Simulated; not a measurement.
**Reading a saddle point**

A first-order saddle point of CH$_{5}$BO$_{2}$, closed shell, PBE0-D4/def2-TZVP, with one imaginary mode of 1304i cm⁻¹:

| atom | x (Å) | y (Å) | z (Å) |
| --- | --- | --- | --- |
| B1 | -1.3200 | 0.2071 | 0.5065 |
| O2 | 0.2217 | 0.3178 | 0.5096 |
| C3 | 1.0395 | -0.4490 | -0.3746 |
| O4 | -1.6449 | 1.4026 | 0.1780 |
| H5 | -0.2313 | 1.2986 | 0.1708 |
| H6 | -1.8158 | -0.8412 | 0.7760 |
| H7 | 2.0651 | -0.0936 | -0.2883 |
| H8 | 0.6958 | -0.3480 | -1.4070 |
| H9 | 0.9897 | -1.4943 | -0.0712 |

Program: an electronic-structure code. Basis: def2-TZVPP and def2-QZVPP. Cores are frozen in the correlated methods. Extrapolation: Hartree–Fock as exp(−7.88 √X), correlation as X^−2.97.

(1) Which contacts change along the imaginary mode, and what lies on either side? (A judgement: the text doesn't fix the answer.)

(2) Which side is lower, and how far does the saddle lie above each? (Judge from chemistry; the value comes from the calculation.)

The T1 diagnostic stays at or below 0.017.

## Answers

(1) The calculation gives: The step is CH₅BO₂ ([CH3][O][BH][OH]) → CH₄O ([CH3][OH]) + BHO ([BH][O]) (still joined by a long B–O bond), with the molecules in contact on both sides. Shortening one way: O2–H5; lengthening the same way: B1–O2, O4–H5.
| pair | one side (Å) | saddle (Å) | other side (Å) |
| --- | --- | --- | --- |
| O2–H5 | 2.40 | 1.13 | 0.97 |
| B1–O2 | 1.36 | 1.55 | 1.82 |
| O4–H5 | 0.96 | 1.42 | 2.37 |

(2) By the calculation: The side with B1–O2, O4–H5 short is lower by 42.31 kcal/mol; the saddle lies 52.59 kcal/mol above it and 10.29 kcal/mol above the other (CCSD(T) at an estimated basis limit (MP2 extrapolated from triple and quadruple zeta, plus CCSD(T) − MP2 in triple zeta); electronic energies).

Labels in which every atom is bracketed show which atoms are joined, not bond orders.

For scale, one of the runs: CCSD(T)/def2-TZVPP, 194 basis functions, launched by `dft run in.yaml --threads 2 --pin off --events-out ev --progress --plain --max-ram 4352MiB`. Hardware: 2 CPU threads of an Intel Xeon Platinum 8175M, shared host. Wall time 48 s; peak host memory 2.4 GiB.
